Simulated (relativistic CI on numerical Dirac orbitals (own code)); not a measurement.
# The 54-electron sequence from W²⁰⁺ to Pa³⁷⁺

These numbers are calculated, not measured: Dirac-Coulomb-Breit CI, separate exchange-only KLI orbitals for each configuration, model QED (radiative potential, 1s self-energy scaled to tabulated hydrogen-like ionisation energies), unscaled Slater integrals (own radial code, finite nucleus).

Configurations in the expansion (outside the closed core [Kr] 4d10 5s2): 4f6, 5p6, 4f5 6s, 4f4 6s2. The list is cut by size and lacks configurations that can hold low levels.

Energies above each ion's lowest level, in eV. Levels are followed by their leading LS label, which can pass from one level to another where the coupling changes.

```csv
Ion,4f6 7F_0,4f6 7F_1,4f6 7F_2,4f6 7F_3,4f6 7F_4,4f6 7F_5,4f6 7F_6
W²⁰⁺,0,0.63238,1.3453,2.0269,2.6502,3.1967,3.6231
Re²¹⁺,0,0.78976,1.6307,2.4069,3.0992,3.69,4.1211
Os²²⁺,0,0.97742,1.9632,2.8423,3.6071,4.2416,4.6654
Ir²³⁺,0,1.1976,2.3459,3.3361,4.1767,4.8534,5.2541
Pt²⁴⁺,0,1.452,2.7808,3.8902,4.8097,5.5264,5.883
Au²⁵⁺,6.6153,1.7418,3.2695,4.5056,5.5065,6.2603,6.5454
Hg²⁶⁺,7.2375,2.0677,3.8127,5.1825,6.2668,7.0539,7.2332
Tl²⁷⁺,7.9364,2.4301,4.4105,5.9203,7.0894,7.905,7.9378
Pb²⁸⁺,8.7133,2.8295,5.0627,6.7177,7.9723,8.8108,8.6523
Bi²⁹⁺,9.5691,3.2661,5.7688,7.5727,8.9129,9.7679,9.3732
At³¹⁺,11.521,4.2526,7.3393,9.4462,10.954,11.821,14.617
Rn³²⁺,12.619,16.63,8.2019,10.459,12.047,12.909,15.809
Fr³³⁺,13.799,18.041,9.1144,11.518,13.184,14.034,17.091
Ra³⁴⁺,15.064,19.539,10.076,12.62,14.36,15.192,18.46
Ac³⁵⁺,16.414,21.123,11.085,13.762,15.571,16.38,19.917
Th³⁶⁺,17.851,22.797,12.14,14.941,16.816,17.599,21.461
Pa³⁷⁺,19.377,24.559,13.24,16.154,18.092,18.846,23.092
```

The lowest level keeps the configuration 4f6 and J = 0 throughout.

Between Z = 88 and 91 the energy of 4f6 7F_0 follows a local power law Z^7.5. For orientation: electrostatic splittings inside a shell grow about linearly with the screened charge, excitations that change n as its square, and fine structure as its fourth power; written in Z itself the exponents are larger, since the screened charge grows faster in proportion.

For W²⁰⁺ NIST ASD gives another ground level, 4d10 4f8 7F6.

For Re²¹⁺ NIST ASD gives another ground level, 4f8 7F6.

For Os²²⁺ NIST ASD gives another ground level, 4f8 7F6.

For Ir²³⁺ NIST ASD gives another ground level, 4f8 7F6.

For Pt²⁴⁺ NIST ASD gives another ground level, 4f8 7F6.

For Au²⁵⁺ NIST ASD gives another ground level, 4f8 7F6.

For Hg²⁶⁺ NIST ASD gives another ground level, 4f8 7F6.

For Tl²⁷⁺ NIST ASD gives another ground level, 4f8 7F6.

For Pb²⁸⁺ NIST ASD gives another ground level, 4f8 7F6.

For Bi²⁹⁺ NIST ASD gives another ground level, 4f8 7F6.

For At³¹⁺ NIST ASD gives another ground level, 4f8 7F6.

For Rn³²⁺ NIST ASD gives another ground level, 4f8 7F6.

For Fr³³⁺ NIST ASD gives another ground level, 4f8 7F6.

For Ra³⁴⁺ NIST ASD gives another ground level, 4f8 7F6.

For Ac³⁵⁺ NIST ASD gives another ground level, 4f8 7F6.

For Th³⁶⁺ NIST ASD gives another ground level, 4f8 7F6.

For Pa³⁷⁺ NIST ASD gives another ground level, 4f8 7F6.

Cost: 17 timed runs behind this needed 0.58 to 0.63 s of wall time each (median 0.6 s), on one thread (processor not recorded).
